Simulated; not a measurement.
Exchange energies: the exact (Fock) value of the Kohn-Sham orbitals and density-functional approximations, in hartree. Species: Md94+ [He] 2s2 2p3; Li2+ 1s1; S4+ [Ne] 3s2. Method: non-relativistic Kohn-Sham, exchange-only PBE, spin-polarised, spherical densities, point nucleus; computed with a radial shooting solver on a logarithmic mesh with Libxc functionals. Every spin shell is full or empty, so the densities are truly spherical. Functionals are evaluated on that one density, not self-consistently.

functional     Md94+       Li2+       S4+
exact       -127.336  -0.930964  -23.4903
LDA          -115.33   -0.79916   -21.568
PBEsol       -121.99   -0.87311   -22.658
PW91         -126.53   -0.91574   -23.470
PW86         -127.39   -0.92929   -23.633
AM05         -117.32   -0.82907   -21.820
SOGGA        -121.87   -0.87104   -22.648
EV93         -129.56   -0.96734   -23.833
APBE         -127.56   -0.92734   -23.649
Tao-Mo       -126.92   -0.93199   -23.472
MVS          -126.72   -0.93179   -23.417

Timing: 3 timed runs behind this took 0.09 to 0.17 s of wall time each, on one thread (processor not recorded).
